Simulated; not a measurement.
H-ended Si nanodots with P on the central site: computed trends

3 gas-phase species were relaxed and their properties computed with PBE-D3(BJ)/def2-SVP. The same level gave the geometry.

Orbital energies are measured against the vacuum level. The ionisation energy is E(N − 1) − E(N) at the parent's geometry. The electron affinity is E(N) − E(N + 1) at the parent's geometry.

A: PSi16H36 nanodot (central Si replaced) (53 atoms, charge 0, multiplicity 2)
B: PSi28H36 nanodot (central Si replaced) (65 atoms, charge 0, multiplicity 2)
C: PSi34H36 nanodot (central Si replaced) (71 atoms, charge 0, multiplicity 2)

```json
[
 {"species": "A", "highest occupied spin orbital (eV)": "-4.17", "vertical ionisation energy (Delta-SCF) (eV)": "5.86", "vertical electron affinity (Delta-SCF) (eV)": "2.03", "dipole moment (D)": "2.13"},
 {"species": "B", "highest occupied spin orbital (eV)": "-3.64", "vertical ionisation energy (Delta-SCF) (eV)": "5.12", "vertical electron affinity (Delta-SCF) (eV)": "1.84", "dipole moment (D)": "0.42"},
 {"species": "C", "highest occupied spin orbital (eV)": "-3.55", "vertical ionisation energy (Delta-SCF) (eV)": "4.96", "vertical electron affinity (Delta-SCF) (eV)": "1.86", "dipole moment (D)": "0.51"}
]
```

The highest occupied spin orbital runs from -4.17 eV (A) to -3.55 eV (C), a spread of 0.62 eV. The vertical ionisation energy (Delta-SCF) runs from 4.96 eV (C) to 5.86 eV (A), a spread of 0.90 eV. The vertical electron affinity (Delta-SCF) runs from 1.84 eV (B) to 2.03 eV (A), a spread of 0.19 eV. The dipole moment runs from 0.42 D (B) to 2.13 D (A), a spread of 1.71 D.

Limits: lone species in the gas phase, one start for each with no search for lower structures at the DFT level, no frequency check at the DFT level, no zero-point, thermal or spin–orbit terms unless named. A film or a solvent narrows the gap between ionisation and affinity. Members left out of the table because their bonds changed, their electronic state was unstable or doubtful, or their runs didn't finish: 2.

Codes: unnamed code.
